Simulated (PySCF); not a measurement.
A PySCF script (with the pyscf-properties extension) for the NMR shieldings of SMILES NB1C=C[B]([GeH3])C=C1, C4H9B2GeN, on a GFN2-xTB geometry:

```python
import basis_set_exchange as bse
import numpy as np
from pyscf import gto, dft
from pyscf.prop import nmr

atoms = """
N    -3.167999    0.027060    0.128504
B    -1.792756   -0.143956    0.105253
C    -0.940502    0.000670    1.409113
C     0.401109   -0.076608    1.354457
B     1.114911   -0.158048   -0.011335
Ge    2.999519    0.519736   -0.233919
C     0.293834   -0.608935   -1.238358
C    -1.048895   -0.533787   -1.214426
H    -3.755838   -0.069159   -0.683191
H    -3.684102    0.263996    0.959879
H    -1.426367    0.155422    2.369728
H     0.975093    0.013238    2.275272
H     3.836143   -0.154952   -1.285072
H     3.890503    0.472809    0.975428
H     3.117688    1.961049   -0.640668
H     0.791750   -0.898207   -2.162471
H    -1.611089   -0.758297   -2.118104
"""
names = dict.fromkeys(["N", "B", "C", "Ge", "H"], "pcSseg-1")
basis = {el: gto.basis.parse(bse.get_basis(n, elements=[el], fmt="nwchem")) for el, n in names.items()}
mol = gto.M(atom=atoms, basis=basis, charge=0, verbose=0)
mf = dft.RKS(mol, xc="PBE0")
mf.grids.level = 2
mf.grids.alignment = dft.numint.BLKSIZE   # the property module wants whole blocks of grid points
mf.conv_tol = 1e-9
mf.kernel()

calc = nmr.RKS(mf)   # GIAO
C = mf.mo_coeff
Co = C[:, mf.mo_occ > 0]
resp = mf.gen_response(singlet=True, hermi=2)
def vind(x):   # induced exchange potential for any number of trial vectors
    d = np.einsum("pi,xij,qj->xpq", C, 2 * x.reshape(-1, C.shape[1], Co.shape[1]), Co, optimize=True)
    return np.einsum("xpq,pi,qj->xij", resp(d - d.transpose(0, 2, 1)), C, Co, optimize=True).ravel()
mo1, _ = nmr.rhf.solve_mo1(calc, with_cphf=vind)
sigma = calc.kernel(mo1)
for i, s in enumerate(sigma):   # ppm
    w = np.linalg.eigvalsh((s + s.T) / 2)
    print("%2d %-2s iso %8.1f  s11 %8.1f  s22 %8.1f  s33 %8.1f" % (i, mol.atom_pure_symbol(i), w.mean(), *w))
```

Q: What are the results?

A: 
```
 0 N  iso    152.4  s11     63.4  s22    186.6  s33    207.1
 1 B  iso     73.4  s11     36.0  s22     64.0  s33    120.1
 2 C  iso     28.6  s11    -87.9  s22      7.7  s33    165.9
 3 C  iso     22.3  s11   -105.0  s22      6.4  s33    165.3
 4 B  iso     23.2  s11    -57.2  s22      2.7  s33    124.1
 5 Ge iso   1695.6  s11   1604.8  s22   1705.7  s33   1776.3
 6 C  iso     22.3  s11   -105.1  s22      6.2  s33    165.8
 7 C  iso     28.8  s11    -87.5  s22      7.9  s33    166.1
 8 H  iso     27.4  s11     22.6  s22     25.7  s33     34.1
 9 H  iso     27.5  s11     22.6  s22     25.7  s33     34.1
10 H  iso     24.7  s11     21.2  s22     24.4  s33     28.4
11 H  iso     23.6  s11     18.8  s22     23.1  s33     28.9
12 H  iso     28.5  s11     21.9  s22     23.5  s33     40.2
13 H  iso     28.6  s11     22.0  s22     23.5  s33     40.2
14 H  iso     28.5  s11     22.8  s22     23.0  s33     39.9
15 H  iso     23.6  s11     18.8  s22     23.1  s33     28.9
16 H  iso     24.7  s11     21.2  s22     24.4  s33     28.4
```

These numbers come from an equivalent density-fitted implementation of the same equations, which agrees with the script to about 0.01 ppm for H and up to a few tenths of a ppm for heavy atoms, so last digits may differ.

Relativistic effects, spin–orbit coupling among them, are left out; they matter for Ge and for the light atoms bonded to it.

Size and cost of the density-fitted run: 205 basis functions, 78 s wall time on 1 thread of an Arm Neoverse N1, shared host; peak memory 0.92 GiB.
